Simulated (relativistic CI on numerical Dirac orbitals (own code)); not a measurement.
**Cf⁹⁺: computed level list**

Computed by Dirac-Coulomb-Breit CI, orbitals from a KLI potential per configuration, a model potential for QED, unscaled Slater integrals (own radial code, finite nucleus).

Configurations in the expansion (outside the closed core [Xe] 4f14 5d10 6s2): 5f⁷6p², 5f⁹, 5f⁸6d, 5f⁸7s. The list is cut by size and lacks configurations that can hold low levels.

```tsv
No.	Configuration	Term	J	E (cm⁻¹)	%	Landé g	jj configuration (%)
1	5f⁷6p²	¹⁰P°	7/2	0.0	34	1.970	5f5/2^4 5f7/2^3 6p1/2^2 (33)
2	5f⁷6p²	⁴D°	7/2	26627.4	10	1.272	5f7/2 6p1/2^2 (69)
3	5f⁷6p²	⁶D°	5/2	33548.8	18	1.641	5f5/2^5 5f7/2^2 6p1/2^2 (56)
4	5f⁷6p²	⁶I°	7/2	35132.8	26	0.888	5f5/2^5 5f7/2^2 6p1/2^2 (61)
5	5f⁷6p²	⁶I°	9/2	37030.1	21	1.041	5f5/2^5 5f7/2^2 6p1/2^2 (72)
6	5f⁷6p²	⁶P°	3/2	38364.1	27	2.155	5f5/2^4 5f7/2^3 6p1/2^2 (44)
7	5f⁷6p²	⁶I°	17/2	40845.5	31	1.243	5f5/2^5 5f7/2^2 6p1/2^2 (49)
8	5f⁷6p²	⁶I°	11/2	41517.9	23	1.070	5f5/2^4 5f7/2^3 6p1/2^2 (41)
9	5f⁷6p²	⁶I°	13/2	43366.3	20	1.156	5f5/2^4 5f7/2^3 6p1/2^2 (39)
10	5f⁷6p²	⁶D°	9/2	43505.6	15	1.283	5f5/2^4 5f7/2^3 6p1/2^2 (64)
11	5f⁷6p²	⁶I°	15/2	44123.2	24	1.221	5f5/2^4 5f7/2^3 6p1/2^2 (48)
12	5f⁷6p²	⁶D°	7/2	47431.1	13	1.441	5f5/2^5 5f7/2^2 6p1/2^2 (47)
13	5f⁷6p²	⁶G°	5/2	50088.7	16	0.965	5f5/2^5 5f7/2^2 6p1/2^2 (46)
14	5f⁷6p²	⁶I°	7/2	51043.4	11	1.065	5f5/2^4 5f7/2^3 6p1/2^2 (47)
15	5f⁷6p²	⁶D°	1/2	52008.6	43	3.204	5f5/2^4 5f7/2^3 6p1/2^2 (50)
16	5f⁷6p²	⁶D°	5/2	52294.0	18	1.605	5f5/2^4 5f7/2^3 6p1/2^2 (38)
17	5f⁷6p²	⁶G°	11/2	52565.4	16	1.310	5f5/2^4 5f7/2^3 6p1/2^2 (44)
18	5f⁷6p²	⁶D°	3/2	53007.0	19	1.835	5f5/2^4 5f7/2^3 6p1/2^2 (53)
19	5f⁷6p²	⁶G°	9/2	54478.7	12	1.291	5f5/2^5 5f7/2^2 6p1/2^2 (45)
20	5f⁷6p²	⁶G°	3/2	55095.5	26	0.600	5f5/2^4 5f7/2^3 6p1/2^2 (51)
21	5f⁷6p²	⁴N°	17/2	56479.1	22	0.994	5f5/2^4 5f7/2^3 6p1/2^2 (47)
22	5f⁷6p²	⁶G°	13/2	58631.0	22	1.305	5f5/2^4 5f7/2^3 6p1/2^2 (43)
23	5f⁷6p²	⁴G°	11/2	59164.1	15	1.160	5f5/2^5 5f7/2^2 6p1/2^2 (52)
24	5f⁷6p²	⁴H°	13/2	59171.8	14	1.101	5f5/2^5 5f7/2^2 6p1/2^2 (55)
25	5f⁷6p²	⁴G°	9/2	60540.4	11	1.176	5f5/2^4 5f7/2^3 6p1/2^2 (40)
26	5f⁷6p²	⁶F°	1/2	60853.1	41	-0.354	5f5/2^4 5f7/2^3 6p1/2^2 (41)
27	5f⁷6p²	⁶G°	7/2	61151.6	10	1.053	5f5/2^4 5f7/2^3 6p1/2^2 (51)
28	5f⁷6p²	⁶F°	7/2	61680.3	13	1.240	5f5/2^4 5f7/2^3 6p1/2^2 (41)
29	5f⁷6p²	⁶H°	5/2	64167.2	19	0.772	5f5/2^4 5f7/2^3 6p1/2^2 (61)
30	5f⁷6p²	⁴N°	19/2	64899.7	18	1.035	5f5/2^4 5f7/2^3 6p1/2^2 (90)
```

Energies count from the lowest computed level; ° marks odd parity. Filled j subshells are mostly left out of the jj labels.

The mean weight of the leading LS term, summed over parents, in these 30 levels is 20 %, and that of the leading jj configuration (from the same eigenvectors) 51 %, so jj coupling describes them better and the LS labels are nominal.

At this charge energies of transitions that change n are usually good to better than 1 %, and those within a shell (Δn = 0) to a few per cent. Terms inside the open d or f shell come out 10 to 20 % too wide with unscaled integrals. Levels and lines within the n = 5 or 6 shells can be off by up to 10 % or somewhat more, and those that change n by about 2 %, since core polarisation is missing.

LS names give the leading component of a level, which can be under half, so a name can repeat, a term be missing and a line seem to break the LS rules.

Timing: the run behind this took 25 s of wall time on one thread (processor not recorded).
